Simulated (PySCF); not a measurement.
**Computed properties of hexafluoroisopropanol (C₃H₂F₆O), SMILES OC(C(F)(F)F)C(F)(F)F**

hexafluoroisopropanol (C₃H₂F₆O), SMILES OC(C(F)(F)F)C(F)(F)F. The structure is a stationary point at B3LYP-D3(BJ)/def2-SVP. The values are those of a single conformer. All values are computed for the isolated molecule unless a solvent is named; none is compared with measurement here.

**Structure.** All 30 harmonic modes at B3LYP-D3(BJ)/def2-SVP (PySCF) are real, so it is a minimum. With heavy atoms numbered as in [OH:1][CH:2]([C:3]([F:4])([F:5])[F:6])[C:7]([F:8])([F:9])[F:10], the shortest bond between them is C3–F5 at 1.332 Å and the longest C2–C7 at 1.537 Å.

**Vibrations.** The strongest infrared lines (harmonic, unscaled, degenerate partners summed) lie at 1224 cm⁻¹ (346 km/mol, C 47 %, H 35 %, F 14 %), 1332 cm⁻¹ (312 km/mol, C 73 %, F 14 %, H 12 %), 1268 cm⁻¹ (248 km/mol, C 68 %, F 15 %, H 15 %). The softest mode is at 40 cm⁻¹ and the zero-point energy is 39.4 kcal/mol.

**Electronic structure.** M06-2X/def2-SVP (PySCF) places the frontier levels at -11.03 and 1.79 eV, a gap of 12.82 eV, and gives a dipole moment of 2.54 D and a mean polarisability of 34.6 bohr³.

**Excitations.** TDA-PBE0/def2-SVPD (PySCF) has S1 at 7.99 eV (155 nm, f = 0.005, weak); the most intense of the 6 singlets computed lies at 9.20 eV (f = 0.03). T1 (TDA) is at 7.55 eV, 0.44 eV under S1. No vertical singlet excitation falls in the visible range (under 3.1 eV).

**NMR.** GIAO shifts at B3LYP/pcSseg-1 (PySCF) (non-relativistic, atoms alike by connectivity averaged): ¹³C from 78.2 to 133.7 ppm against TMS; ¹H from 1.9 to 4.3 ppm against TMS; ¹⁹F at -95.1 ppm against CFCl3.
